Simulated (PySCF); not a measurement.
## Bond energies at MP2/def2-SVP beside a composite method

PySCF, lowest determinants of a PBE0 search. The composite is CCSD(T) extrapolated to the basis-set limit from two correlation-consistent sets, with core-valence (CV) and scalar-relativistic (SR) terms as its label shows; it has no spin–orbit coupling and nothing beyond (T).

```csv
species,state (unpaired electrons),De MP2 (eV),De composite (eV),composite,dissociates to
CsH,singlet (closed shell),1.16,1.85,CCSD(T)/CBS(TQ),Cs + H
AtBr,singlet (closed shell),1.66,2.10,CCSD(T)/CBS(TQ),At + Br
SrCa,singlet (closed shell),0.12,0.11,CCSD(T)/CBS(DT),Sr + Ca
SiN⁺,triplet (π ↑↑),1.79,2.55,CCSD(T)/CBS(TQ)+CV+SR,Si⁺ + N
AsF,triplet (π ↑↑),3.67,4.12,CCSD(T)/CBS(DT),As + F
CsF,singlet (closed shell),4.48,5.28,CCSD(T)/CBS(DT)+CV,Cs + F
F2,singlet (closed shell),1.43,1.67,CCSD(T)/CBS(TQ)+CV+SR,F + F
BeCl,doublet (σ ↑),3.90,4.00,CCSD(T)/CBS(TQ)+CV+SR,Be + Cl
```

Does MP2 bind more or less than the composite, by how much on average, and where is the difference largest?

MP2/def2-SVP binds less on average, method and basis taken together: the mean signed difference is -0.43 eV and the mean absolute one 0.44 eV; it is largest for CsF (-0.80 eV).

The molecules are drawn from runs that passed checks on state, spin purity and fit, so the hardest cases are missing and the errors look smaller than over all diatomics.

Correlated steps freeze the inner cores (0 to 24 orbitals); shallow outer-core shells are correlated. UHF and ROHF references stand side by side, which adds small steps between rows. Weak bonds: SrCa. Basis-set superposition, not corrected here, can be much of De in a small basis, most of all at correlated wavefunction levels. These are scalar-relativistic numbers at best; spin–orbit coupling would shift them, the dissociation energy most. For an ion De counts to the pair picked by the measured ionisation energies or electron affinities, which need not be the lowest pair at this level. Where the molecule has an RHF reference, its open-shell atoms are computed with UHF. States were picked by a PBE0 search and need not be the measured ground states.
